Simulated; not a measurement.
Basis-set extrapolation for C3H5AlO (`C[C]1=[C](O)[AlH]1`) (PBE0-D4/def2-TZVP geometry, frozen core). Multiplicity 1, RHF reference.

|  | def2-TZVPP | def2-QZVPP |
| --- | --- | --- |
| HF | -433.300412 | -433.315907 |
| MP2 correlation | -0.796389 | -0.852296 |
| CCSD(T) correlation | -0.862612 | not run |

Energies in hartree. Use E(X) = E(∞) + A·exp(−7.88·√X) for Hartree–Fock and E(X) = E(∞) + B·X^(−2.97) for correlation, with X = 3 and 4, and add CCSD(T) minus MP2 of the smaller set to the MP2 limit.

What is the CCSD(T) energy at the basis-set limit?

HF limit: -433.315907 + (-0.015495) × 0.13774 = -433.31804. MP2 limit: -0.852296 + (-0.055907) × 0.74074 = -0.89371. Higher-order term: -0.862612 − (-0.796389) = -0.06622. Total: -434.27797 hartree, 301.8 kJ/mol below CCSD(T)/def2-TZVPP.

Wall-clock times of runs on this molecule (10 atoms): PBE0-D4/def2-TZVPP single point, 4.8 s; CCSD(T)/def2-TZVPP single point, 9.8 min. They ran on 2 threads of Arm Neoverse V1. The hosts were shared with other jobs. The program was a development build.
